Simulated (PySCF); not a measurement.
Ligand exchange on a metal centre used in film growth or etching (Hf Cl-OCH3). Gas-phase values, no solvent. One relaxed conformer stands for each flexible species; it need not be the lowest.

Computed with PBE-D3(BJ)/def2-TZVP // BP86-D3(BJ)/def2-SVP (PySCF). All candidates: neutral, multiplicity 1. 

| Quantity | Value |
|---|---|
| HOMO–LUMO gap | 5.26 eV |
| LUMO | -3.05 eV |
| HOMO | -8.32 eV |

Task: Identify which member has these values.
A) [Hf(Cl)(OCH3)3]
B) [Hf(Cl)4]
C) [Hf(Cl)3(OCH3)]

Result: B, [Hf(Cl)4]. The others give [Hf(Cl)3(OCH3)]: 5.40 eV, -2.25 eV, -7.65 eV; [Hf(Cl)(OCH3)3]: 5.76 eV, -0.71 eV, -6.47 eV
